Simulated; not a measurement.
Computed with an electronic-structure code on PBE0-D4/def2-TZVP structures; ΔE is electronic, products minus reactants. CBS: MP2 limit from def2 TZ/QZ plus the TZ coupled-cluster correction, frozen cores. This one scheme is used for every species. Functionals use def2-TZVPP. Each species was taken in one conformer, which may not be the lowest.

Consider the ligand exchange at a B–O bond: `CBOCC` + `OCO` → `CBOCO` + `CCO`.

(1) Is it downhill or uphill in electronic energy at CCSD(T)/CBS, and by how much? (Best estimate.)

(2) What do these levels give: ωB97X-V, B2PLYP, r2SCAN, PBE0, HF/def2-TZVPP, HF/def2-QZVPP? (Best estimate.)

Largest T1 diagnostic among the species: 0.012.

Results:

(1) Computed: Uphill: ΔE = +2.8 kcal/mol.

(2) The program gave: ωB97X-V 2.6, B2PLYP 2.7, r2SCAN 2.7, PBE0 2.6, HF/def2-TZVPP 2.2, HF/def2-QZVPP 2.2 kcal/mol.

Wall times of runs on species here: PBE0-D4/def2-TZVP vibrational analysis (3 runs), 63 s to 5 min each. They ran on 2 to 4 threads of Arm Neoverse V1 (where recorded). Some shared hosts; development build.
